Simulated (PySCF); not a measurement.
FK, charge +1, doublet, at the geometry of the source list (a state made from the parent by changing its charge; the spin is typed, not shown lowest).

PySCF was given this input:
```python
from pyscf import gto, scf, dft, solvent

mol = gto.Mole()
mol.atom = '''
    K    -0.52270000   -0.46850000   -0.73520000
    F     0.52270000    0.46850000    0.73520000
'''
mol.basis = 'def2-tzvp'
mol.charge = 1
mol.spin = 1
mol.verbose = 3
mol.build()

mf = dft.UKS(mol)
mf.xc = 'm062x'
mf = mf.PCM()
mf.with_solvent.method = 'IEF-PCM'
mf.with_solvent.eps = 4.7113
mf.kernel()
```

**Question.** What does this run give for the Mulliken (on the basis functions themselves) charges in atom order, <S^2>, nuclear repulsion energy, HOMO energy, number of basis functions?

**Answer.** 
```json
{
 "Mulliken (on the basis functions themselves) charges in atom order": "K1 0.97, F2 0.03",
 "<S^2>": "0.752",
 "nuclear_repulsion_energy": "44.5112 Eh",
 "HOMO energy": "-18.03 eV",
 "number_of_basis_functions": "64"
}
```

These values belong to the state on which the SCF converged, which isn't shown to be the lowest.
